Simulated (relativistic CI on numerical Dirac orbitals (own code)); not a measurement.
Sg71+: computed level list

Computed by Dirac-Coulomb-Breit CI, KLI orbitals optimised for each configuration, model QED (radiative potential, 1s self-energy scaled to tabulated hydrogen-like ionisation energies), unscaled Slater integrals (own radial code, finite nucleus).

Configurations in the expansion (outside the closed core [Ar] 3d10): 4s2.4p5, 4s2.4p4.4d, 4s.4p6, 4s2.4p4.4f, 4s.4p5.4d, 4s.4p5.4f, 4s2.4p3.4d.4f, 4s.4p4.4d2, 4p6.4d, 4p6.4f, 4s.4p4.4f2, 4s2.4p4.5s, 4p5.4d.4f, 4s2.4p3.4f.5s, 4s2.4p4.5p, 4s.4p4.4d.5s, 4p6.5s, 4s2.4p4.5d, 4s.4p5.5s, 4s2.4p4.5f, 4s2.4p4.5g, 4s.4p5.5p, 4p5.4f.5s, 4s.4p5.5d, 4s2.4p4.6s, 4s.4p5.5f, 4s2.4p4.6p, 4s2.4p3.4d2, 4s2.4p2.4d3, 4s2.4p2.4d2.4f, 4s.4p3.4d3, 4s.4p3.4d2.4f, 4s2.4p2.4d2.5s, 4p5.4d2, 4p4.4d3, 4p4.4d2.4f, 4p4.4d2.5s, 4p5.4d.5s, 4p4.4d.4f.5s, 4p4.4d.5s2, 4s2.4p3.5s2, 4s2.4p2.4d.5s2, 4s2.4p2.4f.5s2, 4s.4p3.4d.5s2, 4s.4p3.4f.5s2. Double excitations out of closed p, d and f shells are left out; levels of such configurations are missing from the list, as are those of other unlisted configurations, and high levels can miss mixing partners. These lack a partner that the ground configuration has and come out too high: 4s2.4p4.5p, 4s2.4p4.5d, 4s.4p5.5s, 4s2.4p4.5f, 4s2.4p4.5g.

The lowest level is 4s2.4p5 2P°_3/2, with 100 % of that term; Hund's rules for 4s2.4p5 give 2P° with J = 3/2, in agreement.

```csv
No.,Configuration,Term,J,E (eV),%,Next component (%),Lifetime (s)
1,4s2.4p5,2P°,3/2,0.000,100,,
2,4s2.4p4.4d,2D,3/2,269.304,33,33 4D,8.42e-11
3,4s2.4p4.4d,4D,5/2,275.374,33,27 2F,3.27e-11
4,4s2.4p4.4d,4P,1/2,275.718,52,25 2P,9.10e-12
5,4s2.4p4.4d,2F,7/2,277.195,37,29 2G,7.23e-03
6,4s2.4p4.4d,2D,3/2,292.055,66,18 4F,5.93e-11
7,4s2.4p4.4d,2F,7/2,397.298,49,41 4D,9.27e-08
8,4s2.4p4.4d,4F,9/2,398.801,67,33 2G,9.76e-08
9,4s2.4p4.4d,2P,1/2,406.757,62,21 2S,1.49e-12
10,4s2.4p4.4d,2D,5/2,420.888,56,21 4P,1.14e-09
11,4s2.4p4.4d,2P,3/2,430.337,44,33 2D,4.01e-13
12,4s2.4p4.4d,2D,5/2,436.004,62,18 4D,2.77e-13
13,4s2.4p3.4d2,4F°,3/2,550.088,28,25 2D°,1.39e-11
14,4s2.4p3.4d2,2F°,5/2,556.390,24,23 4F°,9.54e-12
15,4s2.4p3.4d2,4D°,1/2,556.464,48,28 2P°,5.56e-12
16,4s2.4p3.4d2,2G°,7/2,557.529,26,21 2F°,2.20e-11
17,4s2.4p3.4d2,2P°,3/2,573.858,23,20 2D°,1.13e-11
18,4s2.4p5,2P°,1/2,673.427,96,2 4s2.4p4.4f 4D°,8.58e-11
19,4s2.4p3.4d2,4G°,9/2,676.552,32,17 2G°,2.51e-11
20,4s2.4p3.4d2,2F°,7/2,679.292,22,19 4F°,6.42e-12
21,4s2.4p3.4d2,4D°,5/2,686.721,26,22 4P°,1.24e-11
22,4s2.4p3.4d2,2F°,5/2,687.853,25,16 4D°,1.49e-12
23,4s2.4p3.4d2,4D°,3/2,688.419,33,18 2D°,1.18e-12
24,4s2.4p3.4d2,4P°,1/2,688.651,40,21 2S°,1.10e-12
25,4s2.4p3.4d2,2H°,11/2,689.403,42,31 4G°,1.09e-10
26,4s2.4p3.4d2,2F°,7/2,691.590,29,26 2G°,2.43e-12
27,4s2.4p3.4d2,2G°,9/2,695.827,25,16 2H°,1.93e-12
28,4s2.4p3.4d2,2G°,7/2,701.356,18,17 4F°,5.58e-13
29,4s2.4p3.4d2,2F°,5/2,704.613,23,22 2D°,5.29e-13
30,4s2.4p3.4d2,2P°,3/2,708.544,21,17 4P°,3.71e-13
31,4s2.4p3.4d2,2F°,5/2,710.557,27,19 2D°,7.71e-13
32,4s2.4p3.4d2,2D°,3/2,714.349,25,25 4F°,5.70e-13
33,4s2.4p3.4d2,2P°,1/2,717.950,37,28 4D°,6.88e-13
34,4s2.4p4.4f,2F°,5/2,723.048,39,35 4F°,4.57e-13
35,4s2.4p4.4f,2D°,3/2,725.837,34,32 4D°,4.81e-13
36,4s2.4p4.4f,4D°,1/2,731.323,51,25 2P°,4.75e-13
37,4s2.4p4.4f,4F°,7/2,734.199,32,19 2G°,3.14e-13
38,4s2.4p4.4f,2G°,9/2,743.809,23,19 4G°,2.09e-13
39,4s2.4p4.4f,2F°,5/2,751.057,46,14 4D°,3.27e-13
40,4s2.4p4.4f,4G°,11/2,761.254,63,31 2H°,2.08e-12
41,4s2.4p4.4f,2G°,9/2,762.191,49,39 4F°,1.29e-12
42,4s2.4p4.4f,2D°,3/2,769.890,50,30 2P°,1.32e-12
43,4s2.4p4.4f,2F°,7/2,770.895,59,14 4F°,1.37e-12
44,4s2.4p4.4f,2D°,5/2,774.537,42,27 2F°,1.42e-12
45,4s2.4p4.4f,2F°,7/2,782.552,55,19 4D°,1.42e-12
46,4s2.4p3.4d2,4G°,11/2,818.278,40,24 2H°,6.42e-13
47,4s2.4p3.4d2,2D°,5/2,825.485,28,20 2F°,5.79e-13
48,4s2.4p3.4d2,2F°,7/2,825.675,29,29 4D°,6.69e-13
49,4s2.4p3.4d2,4F°,9/2,831.192,41,26 2G°,3.17e-13
50,4s2.4p3.4d2,2P°,1/2,839.752,48,21 4D°,2.81e-13
51,4s2.4p2.4d3,4F,3/2,840.045,33,25 2D,4.86e-12
52,4s2.4p3.4d2,2P°,3/2,849.061,33,22 2D°,5.67e-13
53,4s2.4p3.4d2,2D°,5/2,854.925,29,22 2F°,2.80e-13
54,4s2.4p3.4d2,2F°,7/2,859.572,32,22 4D°,1.80e-13
55,4s2.4p3.4d2,2P°,3/2,864.745,31,27 2D°,1.82e-13
56,4s.4p6,2S,1/2,882.694,87,5 4s2.4p4.4d 2S,7.39e-14
57,4s2.4p4.4d,4D,1/2,935.203,80,15 2P,2.18e-12
58,4s2.4p4.4d,4F,3/2,943.647,36,30 4D,2.47e-11
59,4s2.4p4.4d,4F,5/2,948.507,49,37 2F,2.23e-12
60,4s2.4p4.4d,2G,7/2,949.439,58,24 2F,1.86e-10
61,4s2.4p2.4d3,4F,5/2,968.970,29,16 6G,1.06e-12
62,4s2.4p2.4d3,2H,9/2,969.160,22,18 2G,2.34e-12
63,4s2.4p2.4d3,2G,7/2,971.028,20,14 2F,1.99e-12
64,4s2.4p2.4d3,4P,3/2,973.507,16,15 4F,5.33e-13
65,4s2.4p2.4d3,4P,1/2,976.334,21,17 2P,1.46e-13
66,4s2.4p4.4d,2D,5/2,976.417,41,28 2F,4.14e-14
67,4s2.4p4.4d,2P,3/2,978.471,34,29 2D,4.35e-14
68,4s2.4p4.4d,2P,1/2,981.329,27,23 4P,3.01e-14
69,4s2.4p3.4d.4f,4I,9/2,985.641,28,28 2H,1.81e-11
70,4s2.4p2.4d3,2D,5/2,988.329,18,15 2F,2.08e-12
```

Energies count from the lowest computed level; ° marks odd parity; lifetimes are radiative, by E1, M1, E2, M2, E3 decay to levels of this space only.

The mean weight of the leading LS term, summed over parents, in these 70 levels is 40 %, and that of the leading jj configuration (from the same eigenvectors) 92 %, so jj coupling describes them better and the LS labels are nominal.

At this charge energies of transitions that change n are usually good to better than 1 %, and those within a shell (Δn = 0) to a few per cent.

LS names give the leading component of a level, which can be under half, so a name can repeat, a term be missing and a line seem to break the LS rules.

Cost: the run behind this took 12 s on one thread of Intel Xeon 6975P-C (Granite Rapids). The host was shared with other jobs.
